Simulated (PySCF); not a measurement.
Job file and geometry (Å, from GFN2-xTB) of an NMR shielding run on SMILES C1=CC1/C=C(\O[SiH3])Br, C5H7BrOSi, GIAO PBE0/pcSseg-1 NMR shielding, non-relativistic, gas phase in PySCF; density fitting, a coarse starting grid and PySCF grid level 2 are the driver's defaults:

```
$ OMP_NUM_THREADS=1 python probes_run.py task.json out

{"job": {"kind": "nmr", "xc": "PBE0", "basis": "pcSseg-1"}, "charge": 0, "multiplicity": 1}
Si     3.001738     0.121254    -0.587676
O      1.384404     0.050191    -0.334521
C      0.647551    -0.456780     0.638420
Br     1.613731    -1.351249     2.043222
C     -0.678405    -0.390870     0.709205
C     -1.508234     0.274642    -0.311249
C     -2.913386    -0.211880    -0.563537
C     -2.819669     0.903723     0.089466
H      3.644008     0.852434     0.502803
H      2.943272     0.842665    -1.846798
H      3.551581    -1.229547    -0.683497
H     -1.188407    -0.839674     1.547089
H     -0.938437     0.705255    -1.129647
H     -3.487733    -0.990726    -0.999991
H     -3.256426     1.728553     0.595418
```

Task: What does the program print?

Result: 
```
coarse grid: 62128 points
cycle   1  E = -3132.3646193403  dE =  1.467e-01  |g| = 9.581e-01  |ddm| = 3.823e+00
cycle   2  E = -3132.2564076604  dE =  1.082e-01  |g| = 1.079e+00  |ddm| = 1.423e+00
cycle   3  E = -3132.4522534854  dE = -1.958e-01  |g| = 2.382e-01  |ddm| = 1.129e+00
cycle   4  E = -3132.4628907014  dE = -1.064e-02  |g| = 3.708e-02  |ddm| = 2.139e-01
cycle   5  E = -3132.4630679203  dE = -1.772e-04  |g| = 1.118e-02  |ddm| = 3.739e-02
cycle   6  E = -3132.4630982420  dE = -3.032e-05  |g| = 2.647e-03  |ddm| = 1.602e-02
cycle   7  E = -3132.4630996428  dE = -1.401e-06  |g| = 1.519e-03  |ddm| = 4.536e-03
final grid: 129856 points
cycle   8  E = -3132.4631141478  dE =  1.305e-06  |g| = 2.789e-03  |ddm| = 5.070e-03
cycle   9  E = -3132.4631092457  dE =  4.902e-06  |g| = 5.284e-03  |ddm| = 8.425e-03
cycle  10  E = -3132.4631160607  dE = -6.815e-06  |g| = 3.272e-04  |ddm| = 5.379e-03
cycle  11  E = -3132.4631160864  dE = -2.568e-08  |g| = 3.056e-05  |ddm| = 3.407e-04
cycle  12  E = -3132.4631160866  dE = -2.547e-10  |g| = 6.352e-06  |ddm| = 4.204e-05
converged SCF energy = -3132.4631160866

GIAO shielding tensors (ppm)
atom      isotropic    diamagn.    paramagn.     s11        s22        s33       span
  0 Si     389.450     879.808    -490.357    356.693    361.375    450.284     93.591
  1 O      215.093     400.164    -185.070    133.948    248.168    263.165    129.217
  2 C       41.111     247.571    -206.460    -45.806     65.836    103.304    149.110
  3 Br    1995.423    3123.603   -1128.179   1393.442   1632.206   2960.622   1567.180
  4 C       59.981     251.999    -192.018    -29.384    104.286    105.041    134.425
  5 C      168.563     229.471     -60.908    116.282    144.605    244.803    128.521
  6 C       62.679     258.224    -195.545    -75.815     83.737    180.116    255.931
  7 C       62.657     258.046    -195.389    -75.894     83.684    180.181    256.076
  8 H       26.626      28.651      -2.024     23.011     25.376     31.492      8.481
  9 H       26.944      29.269      -2.325     23.120     25.523     32.187      9.067
 10 H       26.608      28.608      -2.000     22.957     25.436     31.432      8.475
 11 H       27.331      31.475      -4.145     23.786     25.289     32.917      9.131
 12 H       29.219      28.404       0.815     21.799     30.129     35.727     13.927
 13 H       24.247      32.732      -8.485     21.554     25.189     25.997      4.443
 14 H       24.245      32.707      -8.462     21.547     25.193     25.995      4.448
```

Relativistic effects, spin–orbit coupling among them, are left out; they matter for Br and for the light atoms bonded to it.

Size and cost of the density-fitted run: 202 basis functions, 82 s wall time on 1 thread of an Arm Neoverse N1, shared host; peak memory 1 GiB.
